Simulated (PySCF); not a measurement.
Two-component Hartree-Fock for No⁷⁹⁺ (nobelium, charge +79)

Start: [Ar] 3d5; 3d3/2 filled at m_j = -3/2, -1/2, +1/2, +3/2; 3d5/2 filled at m_j = +5/2. Calculated with PySCF 2.14 in an even-tempered Gaussian basis (15 s from 32 bohr⁻², ratio 2.8; 13 p from 42 bohr⁻², ratio 2.8; 8 d from 42 bohr⁻², ratio 2.8; 3 f from 140 bohr⁻², ratio 3): generalised Hartree-Fock with the X2C-1e Hamiltonian and a Gaussian nucleus; one run each with spin-orbit coupling (SO) switched off, then screened by Boettger's factors.

```json
{"spinor shell": "1s1/2", "electrons": "2", "ε, spin-free (eV)": "-156870.3", "ε, screened SO (eV)": "-156702.6", "weight of nominal j (screened SO)": "1.000", "rms radius, screened SO (bohr)": "0.0129"}
{"spinor shell": "2s1/2", "electrons": "2", "ε, spin-free (eV)": "-35889.1", "ε, screened SO (eV)": "-35828.5", "weight of nominal j (screened SO)": "1.000", "rms radius, screened SO (bohr)": "0.0523"}
{"spinor shell": "2p1/2", "electrons": "2", "ε, spin-free (eV)": "-29985.7", "ε, screened SO (eV)": "-34924.8", "weight of nominal j (screened SO)": "1.000", "rms radius, screened SO (bohr)": "0.0433"}
{"spinor shell": "2p3/2", "electrons": "4", "ε, spin-free (eV)": "-29985.7", "ε, screened SO (eV)": "-28362.2", "weight of nominal j (screened SO)": "1.000", "rms radius, screened SO (bohr)": "0.0540"}
{"spinor shell": "3s1/2", "electrons": "2", "ε, spin-free (eV)": "-13586.2", "ε, screened SO (eV)": "-13567.3", "weight of nominal j (screened SO)": "1.000", "rms radius, screened SO (bohr)": "0.131"}
{"spinor shell": "3p1/2", "electrons": "2", "ε, spin-free (eV)": "-11911.5", "ε, screened SO (eV)": "-13208.6", "weight of nominal j (screened SO)": "1.000", "rms radius, screened SO (bohr)": "0.123"}
{"spinor shell": "3d3/2", "electrons": "4", "ε, spin-free (eV)": "-10841.8", "ε, screened SO (eV)": "-11008.5", "weight of nominal j (screened SO)": "1.000", "rms radius, screened SO (bohr)": "0.121"}
{"spinor shell": "3d5/2", "electrons": "1", "ε, spin-free (eV)": "-10841.8", "ε, screened SO (eV)": "-10669.8", "weight of nominal j (screened SO)": "1.000", "rms radius, screened SO (bohr)": "0.125"}
```

**Question.** Where does 3p3/2 lie, and what is the 3p spin-orbit splitting (screened SO)?

**Answer.** At -11466.7 eV, 1741.9 eV above 3p1/2.

| quantity | spin-free | screened SO |
| --- | --- | --- |
| E (hartree) | -29267.02205 | -29458.57746 |
| M_J | 5/2 | 5/2 |
| ⟨J²⟩ | 8.750 | 8.751 |
| ⟨L²⟩ | 0.000 | 7.526 |
| ⟨S²⟩ | 8.750 | 2.713 |

Each row is a mean over spinors that exchange with the open shell spreads, by up to 40.766 eV (3p3/2).

Breit and QED terms are absent; they matter most for the inner s and p1/2 levels.

Densities and radii are taken from the X2C orbitals without a picture-change correction, which distorts them close to the nucleus.

Without spin-orbit coupling the j labels of p, d and f shells carry no meaning; the spin-free column gives the mean over the occupied spinors of each nl shell.

Cost: of two timed runs behind this, the shorter took 7.8 s of wall time and the longer 17 s, on one thread of Arm Neoverse N1. The hosts were shared, so the times are rough. Work shared with other runs, such as the integrals, isn't counted.
